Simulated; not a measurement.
# Ligand exchange: C4H9F + C3H9MgN → C4H11N + C3H7FMg

Species: C4H9F (1-fluorobutane) `CCCCF`, singlet; C3H9MgN `C[CH](C)[Mg][NH2]`, singlet; C4H11N `CCCCN`, singlet; C3H7FMg `C[CH](C)[Mg][F]`, singlet. The partners trade F for NH2: C–F and Mg–NH2 bonds give way to C–NH2 and Mg–F.

Shapes, held fixed at every level: PBE0-D4/def2-TZVP. Flexible molecules stand in one conformer, not always the lowest. Programs: an electronic-structure code. Electronic energies: no zero-point or thermal term.

```
               level                   kind  ΔE (kJ/mol)  less CCSD(T)/def2-TZVPP
       HF/def2-TZVPP           Hartree–Fock       -123.2                     +7.4
r2SCAN-D4/def2-TZVPP               meta-GGA       -129.0                     +1.6
  PBE0-D4/def2-TZVPP          global hybrid       -132.5                     -1.9
   B2PLYP/def2-TZVPP          double hybrid       -130.8                     -0.2
      MP2/def2-TZVPP    perturbation theory       -138.6                     -8.0
     CCSD/def2-TZVPP  coupled cluster or CI       -130.4                     +0.2
  CCSD(T)/def2-TZVPP  coupled cluster or CI       -130.6                      0.0
```

The highest level, CCSD(T)/def2-TZVPP, gives ΔE = -130.6 kJ/mol; the levels span -138.6 to -123.2. The column of differences is taken from that level and isn't an error. No measured value is set beside it here. Correlated rows may include outer-core shells of Mg, which these sets cover unevenly.

Cost: 17 timed runs behind this (inputs of 12 to 16 atoms) took 1.4 s to 4.7 min of wall time each (median 4.4 s), on 4 threads of various AMD EPYC, Arm Neoverse and Intel Xeon processors. Of these: PBE0-D4/def2-TZVPP single point (4 runs), 1.4 to 3.2 s each; CCSD(T)/def2-TZVPP single point (4 runs), 1.9 to 4.7 min each. The times give a sense of scale, and aren't a controlled comparison. The hosts were shared with other jobs. The program was a development build.
